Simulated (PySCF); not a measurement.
This PySCF input asks for the NMR shieldings of SMILES Clc1csc2cc[nH]c12, C₆H₄ClNS; the geometry comes from GFN2-xTB.

```python
import basis_set_exchange as bse
import numpy as np
from pyscf import gto, dft
from pyscf.prop import nmr

atoms = """
Cl    2.332314   -2.111281    0.340195
C     1.584177   -0.572034    0.140899
C     2.260569    0.604538    0.052707
S     1.222890    1.981338   -0.145743
C    -0.172320    0.960631   -0.111307
C    -1.575424    1.022912   -0.190987
C    -2.013008   -0.272005   -0.077277
N    -0.951743   -1.118178    0.066991
C     0.187540   -0.379094    0.048353
H     3.320595    0.752629    0.092504
H    -2.181237    1.896449   -0.314915
H    -3.016712   -0.648101   -0.089699
H    -1.002030   -2.117317    0.170552
"""
names = dict.fromkeys(["Cl", "C", "S", "N", "H"], "pcSseg-1")
basis = {el: gto.basis.parse(bse.get_basis(n, elements=[el], fmt="nwchem")) for el, n in names.items()}
mol = gto.M(atom=atoms, basis=basis, charge=0, verbose=0)
mf = dft.RKS(mol, xc="PBE0")
mf.grids.level = 2
mf.grids.alignment = dft.numint.BLKSIZE   # the property module wants whole blocks of grid points
mf.conv_tol = 1e-9
mf.kernel()

calc = nmr.RKS(mf)   # GIAO
C = mf.mo_coeff
Co = C[:, mf.mo_occ > 0]
resp = mf.gen_response(singlet=True, hermi=2)
def vind(x):   # induced exchange potential for any number of trial vectors
    d = np.einsum("pi,xij,qj->xpq", C, 2 * x.reshape(-1, C.shape[1], Co.shape[1]), Co, optimize=True)
    return np.einsum("xpq,pi,qj->xij", resp(d - d.transpose(0, 2, 1)), C, Co, optimize=True).ravel()
mo1, _ = nmr.rhf.solve_mo1(calc, with_cphf=vind)
sigma = calc.kernel(mo1)
for i, s in enumerate(sigma):   # ppm
    print("%2d %-2s %9.2f" % (i, mol.atom_pure_symbol(i), np.trace(s) / 3))
```

Question: Give the expected output.

Answer: 
```
 0 Cl    794.77
 1 C      68.53
 2 C      60.51
 3 S     373.19
 4 C      53.65
 5 C      79.27
 6 C      62.13
 7 N     117.98
 8 C      49.60
 9 H      24.91
10 H      25.08
11 H      24.76
12 H      23.88
```

These numbers come from an equivalent density-fitted implementation of the same equations, which agrees with the script to about 0.01 ppm for H and up to a few tenths of a ppm for heavy atoms, so last digits may differ.

Question: Turn these shieldings into chemical shifts. Scale: HCl for $^{35}$Cl (σref 949.78); $^{13}$C (σref 186.93) and $^{1}$H (σref 31.72) against TMS; $^{33}$S (σref 503.73) vs CS2; NH3 for $^{15}$N (σref 267.73) (reference shieldings calculated alike).

Answer: Averaging equivalent atoms: Cl 0: 155; C 8: 137.3; C 4: 133.3; C 2: 126.4; C 6: 124.8; C 1: 118.4; C 5: 107.7; S 3: 131; N 7: 149.7; H 12: 7.83; H 11: 6.95; H 9: 6.80; H 10: 6.64 ppm. Experimental scales use liquid or dissolved standards, which lie at an offset from isolated NH3 (liquid NH3: subtract about 20 ppm).

Size and cost of the density-fitted run: 187 basis functions, 54 s wall time on 1 thread of an Intel Xeon, shared host; peak memory 0.83 GiB.
